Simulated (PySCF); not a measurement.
Family: boranes of cluster implantation. All species are isolated molecules in the gas phase. Each species was relaxed from one start; no search for lower structures was made at this level.

The LUMO from two functionals at the same geometries (B3LYP-D3(BJ)/def2-SVP), both in PySCF: PBE-D3(BJ)/def2-SVP and ωB97X-D3(BJ)/def2-SVP. 

| species | PBE-D3(BJ)/def2-SVP (eV) | ωB97X-D3(BJ)/def2-SVP (eV) |
|---|---|---|
| diborane(6), B2H6 | -1.99 | 1.28 |
| decaborane(14), B10H14 | -3.57 | -0.82 |
| ortho-carborane | -1.21 | 1.71 |

Over these rows, drawn at random from the members with no instability flagged (it was tested for open shells, ions and some series alone), PBE minus ωB97X-D3(BJ): mean -2.98 eV, from -3.26 eV to -2.75 eV.
